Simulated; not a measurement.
Consider the cleavage of the Si–Si bond: `C[Si@H](N)[Si@@H](N)F` + `N[SiH](S)Cl` → `N[Si@H](F)S[Si@@H](N)Cl` + `C[SiH2]N`.

Gas-phase electronic energies from the program, PBE0-D4/def2-TZVP geometries. CCSD(T)/CBS is the MP2 limit (def2-TZVPP, def2-QZVPP) plus CCSD(T) − MP2 in def2-TZVPP, frozen cores. DFT in def2-TZVPP. Each species was taken in one conformer, which may not be the lowest.

`C[Si@H](N)[Si@@H](N)F`:

Z-matrix (Å, degrees):
```
C
Si 1 1.869
H 1 1.094 2 111.0
H 1 1.092 2 110.8 3 120.6
H 1 1.093 2 110.6 3 -119.3
N 2 1.737 1 108.0 3 -60.7
Si 2 2.343 1 111.4 3 -174.3
H 2 1.498 1 108.0 3 63.7
H 6 1.009 2 118.1 1 -177.2
H 6 1.010 2 118.3 1 46.7
N 7 1.702 2 105.2 1 64.8
F 7 1.617 2 108.4 1 -173.3
H 7 1.486 2 117.7 1 -55.1
H 11 1.008 7 119.9 2 36.3
H 11 1.006 7 123.5 2 -168.4
```

`N[SiH](S)Cl`:

Cartesian coordinates in Å:
```
N 0.986 0.927 0.429
Si 0.092 -0.366 -0.202
S -1.537 -0.635 1.134
Cl -0.685 -0.098 -2.101
H 1.954 1.053 0.181
H 0.542 1.794 0.684
H 1.000 -1.524 -0.323
H -2.350 -1.152 0.198
```

`N[Si@H](F)S[Si@@H](N)Cl`:

Z-matrix (Å, degrees):
```
Si
F 1 1.597
S 1 2.123 2 113.4
N 1 1.694 2 106.0 3 -121.2
H 1 1.480 2 105.0 3 113.5
Si 3 2.132 1 99.4 2 -71.3
H 4 1.006 1 121.8 2 -35.8
H 4 1.005 1 121.9 2 166.4
N 6 1.689 3 109.7 1 50.7
Cl 6 2.066 3 103.3 1 174.3
H 6 1.476 3 114.4 1 -72.0
H 9 1.006 6 122.3 3 37.6
H 9 1.006 6 121.9 3 -162.8
```

`C[SiH2]N`:

Z-matrix (Å, degrees):
```
C
Si 1 1.871
H 1 1.093 2 111.2
H 1 1.094 2 110.5 3 119.8
H 1 1.093 2 111.2 3 -120.4
N 2 1.720 1 116.4 3 60.2
H 2 1.489 1 108.4 3 -179.4
H 2 1.489 1 108.4 3 -60.3
H 6 1.007 2 120.7 1 73.7
H 6 1.007 2 120.7 1 -73.5
```

(1) Is it downhill or uphill in electronic energy at CCSD(T)/CBS, and by how much? (Best estimate.)

(2) What do these levels give: ωB97X-V, ωB97M-V, SCS-MP2/def2-TZVPP, HF/def2-QZVPP, MP2/CBS(def2), CCSD/CBS(def2)? (Estimate.)

Largest T1 diagnostic among the species: 0.011.

## Answers

(1) The calculation gave: Downhill: ΔE = -81.8 kJ/mol.

(2) Computed: ωB97X-V -78.1, ωB97M-V -85.1, SCS-MP2/def2-TZVPP -86.2, HF/def2-QZVPP -88.6, MP2/CBS(def2) -91.8, CCSD/CBS(def2) -81.8 kJ/mol.

From PBE to PBE0 (25 % exact exchange), in def2-TZVPP and without D4, ΔE moves by −7.6 kJ/mol. The D4 term adds −5.7 kJ/mol with B3LYP and −3.0 kJ/mol with PBE0; it sums over pairs of atoms, weighted by their polarisabilities, and B3LYP, whose exchange is more repulsive, gets the larger term.

B3LYP here is the variant with VWN-RPA as its local correlation; programs differ in this.

Wall times of runs on species here (8 to 15 atoms): PBE0-D4/def2-TZVPP single point (4 runs), 2 to 12 s each on 2 threads, plus one NVIDIA H100 GPU for 2 of the runs; B97M-V/def2-TZVPP single point (2 runs), 10 to 11 s each on 2 threads; PBE0-D4/def2-TZVP relaxation (4 runs), 20 s to 2.6 min each on 2 threads, plus one NVIDIA H100 GPU for 2 of the runs; PBE0-D4/def2-TZVP vibrational analysis (2 runs), 96 s to 2 min each on 2 threads. They ran on AMD EPYC 7R13 or Arm Neoverse V2 (where recorded). Some hosts and some GPUs were shared, so the times are rough. The program was a development build.
